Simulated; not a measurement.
All-electron atom: the tantalum ion Ta4+ in [Kr] 4d10 4f14 5s2 5p5 5d2 (not the ground configuration).

Calculated with a radial shooting solver on a logarithmic mesh with Libxc functionals: Dirac Kohn-Sham, BLYP, spin-unpolarised, spherical densities, point nucleus; open shells are shared between the two j in proportion to 2j + 1.

Energy parts (eV):
| part | energy |
|---|---|
| total | -425105.81 |
| kinetic | 477350.73 |
| electron-nucleus | -1057249.92 |
| Hartree | 163416.74 |
| exchange-correlation | -8623.36 |

Orbitals (lengths in bohr, moments of r in powers of bohr; r(max) is where P^2 peaks; r(90%) holds 90 % of the orbital's charge):
1s1/2: occ. 2; eigenvalue (eV) -67332.90; r(90%) 0.0340; <r> 0.01866; r(max) 0.01167
2s1/2: occ. 2; eigenvalue (eV) -11598.60; r(90%) 0.122; <r> 0.07832; r(max) 0.06703
2p1/2: occ. 2; eigenvalue (eV) -11086.25; r(90%) 0.108; <r> 0.06486; r(max) 0.04992
2p3/2: occ. 4; eigenvalue (eV) -9815.464; r(90%) 0.118; <r> 0.07271; r(max) 0.05665
3s1/2: occ. 2; eigenvalue (eV) -2691.490; r(90%) 0.300; <r> 0.2043; r(max) 0.1889
3p1/2: occ. 2; eigenvalue (eV) -2463.969; r(90%) 0.292; <r> 0.1942; r(max) 0.1770
3p3/2: occ. 4; eigenvalue (eV) -2190.395; r(90%) 0.312; <r> 0.2088; r(max) 0.1908
3d3/2: occ. 4; eigenvalue (eV) -1806.539; r(90%) 0.285; <r> 0.1829; r(max) 0.1496
3d5/2: occ. 6; eigenvalue (eV) -1746.949; r(90%) 0.291; <r> 0.1874; r(max) 0.1535
4s1/2: occ. 2; eigenvalue (eV) -584.6043; r(90%) 0.659; <r> 0.4587; r(max) 0.4293
4p1/2: occ. 2; eigenvalue (eV) -490.8579; r(90%) 0.676; <r> 0.4645; r(max) 0.4294
4p3/2: occ. 4; eigenvalue (eV) -427.8512; r(90%) 0.724; <r> 0.4976; r(max) 0.4587
4d3/2: occ. 4; eigenvalue (eV) -273.8969; r(90%) 0.775; <r> 0.5165; r(max) 0.4563
4d5/2: occ. 6; eigenvalue (eV) -262.3246; r(90%) 0.792; <r> 0.5279; r(max) 0.4657
5s1/2: occ. 2; eigenvalue (eV) -117.0386; r(90%) 1.56; <r> 1.086; r(max) 0.9845
5p1/2: occ. 1.66667; eigenvalue (eV) -89.2827; r(90%) 1.73; <r> 1.190; r(max) 1.056
5p3/2: occ. 3.33333; eigenvalue (eV) -79.9283; r(90%) 1.86; <r> 1.282; r(max) 1.137
4f5/2: occ. 6; eigenvalue (eV) -70.8472; r(90%) 1.04; <r> 0.6268; r(max) 0.4384
4f7/2: occ. 8; eigenvalue (eV) -68.8473; r(90%) 1.06; <r> 0.6367; r(max) 0.4435
5d3/2: occ. 0.8; eigenvalue (eV) -43.1151; r(90%) 2.54; <r> 1.693; r(max) 1.423
5d5/2: occ. 1.2; eigenvalue (eV) -42.1315; r(90%) 2.59; <r> 1.731; r(max) 1.457

The highest occupied level is 5d5/2 at -42.131 eV. Summed over all electrons, <r^2> = 31.41 bohr^2, which gives a Langevin (diamagnetic) susceptibility term of -24.9 x 10^-6 cm^3/mol. The density falls to 0.001 e/bohr^3 at r = 3.21 bohr.

The calculation behind this took 0.25 s of wall time on one thread of Arm Neoverse N1. The host was shared, so the time is rough.
